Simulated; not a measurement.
Values are calculated unless marked as measured or tabulated.
All-electron atom: Pr2+ in [Kr] 4d10 4f3 5s2 5p5.5 5d0.5 (fractional occupations, a model configuration).

Code: a radial shooting solver on a logarithmic mesh with Libxc functionals. Model: scalar-relativistic Kohn-Sham, RPBE, spin-unpolarised, spherical densities, finite nucleus; Fermi nuclear charge, rms radius 4.8919 fm.

Energy parts (hartree):
total: -9236.2663
kinetic: 9808.8074
electron-nucleus: -22378.0632
Hartree: 3548.7850
exchange-correlation: -215.7955

Orbitals (lengths in bohr, moments of r in powers of bohr; <r^-3> diverges for s and p1/2; r(max) is where P^2 peaks; r(90%) holds 90 % of the orbital's charge):
orbital  occ.  eigenvalue (hartree)  <r^-3>   r(max)      <r>  r(90%)
1s          2             -1537.165       -  0.01541  0.02409  0.0435
2s          2             -247.7319       -  0.08725   0.1031   0.159
2p          6             -221.7093    8481  0.07028  0.09055   0.147
3s          2             -53.84706       -   0.2490   0.2723   0.399
3p          6             -45.60444    1713   0.2438   0.2704   0.405
3d         10             -34.03906   234.4   0.2005   0.2475   0.387
4s          2             -11.11437       -   0.5790   0.6226   0.894
4p          6              -8.42259   369.0   0.6046   0.6595   0.959
4d         10              -4.57304   41.41   0.6358   0.7273    1.09
4f          3              -0.55080   4.382   0.6918    1.127    1.99
5s          2              -1.94047       -    1.353    1.501    2.16
5p        5.5              -1.28858   51.09    1.530    1.740    2.53
5d        0.5              -0.51808   2.884    2.099    2.615    4.01

The highest occupied level is 5d at -14.098 eV. The density falls to 0.001 e/bohr^3 at r = 3.79 bohr.

Time and hardware: the run behind this took 0.13 s (wall time) on one thread (processor not recorded).
